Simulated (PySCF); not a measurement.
## Steps of a relaxation of Lu(CH3)3

Lu(CH3)3 (singlet in the valence; each metal's 4f electrons, 14 of them, lie in its core potential, out of spins and levels; a saddle point, relaxed within its symmetry). PySCF 2.14.0, RKS PBE, Lu lcecp-1-SVP with ECP60, C def2-SVP, H def2-SVP; non-relativistic Hamiltonian with scalar-relativistic core potentials where named; density fitting; no spin-orbit coupling. Origin of the start: template. Columns: position (Å) and force (eV/Å). Energies are counted from the last step; some of the 8 steps are shown. Forces carry noise of the integration grid, about 0.01 to 0.03 eV/Å.

Run from Python with OMP_NUM_THREADS=2. Where DIIS fails, smearing, a level shift and second-order steps follow.
It took 50 s on 2 threads of Arm Neoverse V1 (shared host), from the converged density of the start.

```xyz
13
step 0  E = 0.175 eV
Lu    0.0000    0.0000    0.0000     0.00    0.00    0.00
C     2.3797    0.0000    0.0000    -1.59   -0.10    0.00
H     2.7430    0.5138   -0.8900     0.46    0.37   -0.53
H     2.7430    0.5138    0.8900     0.46    0.37    0.53
H     2.7430   -1.0277    0.0000     0.44   -0.64    0.00
C    -1.1899    2.0609    0.0000     0.88   -1.33    0.00
H    -1.8165    2.1186   -0.8900    -0.55    0.22   -0.53
H    -1.8165    2.1186    0.8900    -0.55    0.22    0.53
H    -0.4815    2.8894    0.0000     0.33    0.70    0.00
C    -1.1899   -2.0609    0.0000     0.70    1.43    0.00
H    -0.9265   -2.6324   -0.8900     0.09   -0.58   -0.53
H    -0.9265   -2.6324    0.8900     0.09   -0.58    0.53
H    -2.2615   -1.8617    0.0000    -0.77   -0.06    0.00
```

```xyz
13
step 2  E = 0.005 eV
Lu    0.0000    0.0000    0.0000     0.00    0.00    0.00
C     2.3397   -0.0059    0.0000    -0.02    0.00    0.00
H     2.7687    0.5213   -0.8889     0.01   -0.06    0.08
H     2.7687    0.5213    0.8889     0.01   -0.06   -0.08
H     2.7694   -1.0377    0.0000     0.03    0.10    0.00
C    -1.1647    2.0292    0.0000     0.01   -0.02    0.00
H    -1.8358    2.1371   -0.8889     0.04    0.04    0.08
H    -1.8358    2.1371    0.8889     0.04    0.04   -0.08
H    -0.4860    2.9172    0.0000    -0.11   -0.02    0.00
C    -1.1749   -2.0233    0.0000     0.00    0.02    0.00
H    -0.9329   -2.6584   -0.8889    -0.05    0.02    0.08
H    -0.9329   -2.6584    0.8889    -0.05    0.02   -0.08
H    -2.2834   -1.8795    0.0000     0.07   -0.08    0.00
```

```xyz
13
step 5  E = 0.000 eV
Lu    0.0000    0.0000    0.0000     0.00    0.00    0.00
C     2.3404   -0.0075    0.0000     0.01   -0.01    0.00
H     2.7788    0.5165   -0.8832     0.00    0.01   -0.01
H     2.7788    0.5165    0.8832     0.00    0.01    0.01
H     2.7868   -1.0295    0.0000     0.01   -0.01    0.00
C    -1.1637    2.0306    0.0000     0.00    0.01    0.00
H    -1.8367    2.1482   -0.8832    -0.01    0.00   -0.01
H    -1.8367    2.1482    0.8832    -0.01    0.00    0.01
H    -0.5018    2.9282    0.0000     0.00    0.01    0.00
C    -1.1767   -2.0231    0.0000    -0.02    0.00    0.00
H    -0.9421   -2.6647   -0.8832     0.01    0.00   -0.01
H    -0.9421   -2.6647    0.8832     0.01    0.00    0.01
H    -2.2850   -1.8987    0.0000    -0.01   -0.01    0.00
```

Question: Where does the relaxation end?

Answer: It converges at step 7 in C3h:
```xyz
13
step 7  E = 0
Lu    0.0000    0.0000    0.0000
C     2.3432   -0.0099    0.0000
H     2.7795    0.5164   -0.8834
H     2.7795    0.5164    0.8834
H     2.7944   -1.0300    0.0000
C    -1.1631    2.0343    0.0000
H    -1.8370    2.1489   -0.8834
H    -1.8370    2.1489    0.8834
H    -0.5052    2.9350    0.0000
C    -1.1802   -2.0244    0.0000
H    -0.9425   -2.6653   -0.8834
H    -0.9425   -2.6653    0.8834
H    -2.2892   -1.9050    0.0000
```

Question: How did the contacts change?

Answer: 
```csv
contact,start (Å),end (Å)
Lu1–C2 (CH3),2.380,2.343
Lu1–C6 (CH3),2.380,2.343
Lu1–C10 (CH3),2.380,2.343
```


An lcecp potential fixes the number of 4f electrons, so in runs with it no electron can move into or out of that shell.
